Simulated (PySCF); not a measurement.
B(Me)3 (C3H9B), SMILES CB(C)C. Heavy atoms are numbered as in [B:1]([CH3:2])([CH3:6])[CH3:10]. Hydrogens are named by the atom that carries them.

Geometry: PBE0-D3(BJ)/def2-SVP. The isomer is the one that the SMILES or the coordinates give; other isomers of the formula were not compared.

These are PySCF with B3LYP/def2-TZVP values and carry that method's errors.

ESP charges are fitted to the potential on shells at 1.4 to 2.0 van der Waals radii. Atomic charges (e), one atom of each kind:

```tsv
atom	IAO	meta-Löwdin	ESP fit	Löwdin
B1	0.37	0.28	0.91	-0.54
C2 (CH3)	-0.56	-0.45	-0.81	-0.26
H on C2	0.14	0.11	0.17	0.14
```

Computed Mayer and Wiberg (Löwdin basis) orders of the bonds:
```tsv
bond	Mayer	Wiberg
B1–C2	1.04	1.31
B1–C6	1.04	1.31
B1–C10	1.04	1.31
```
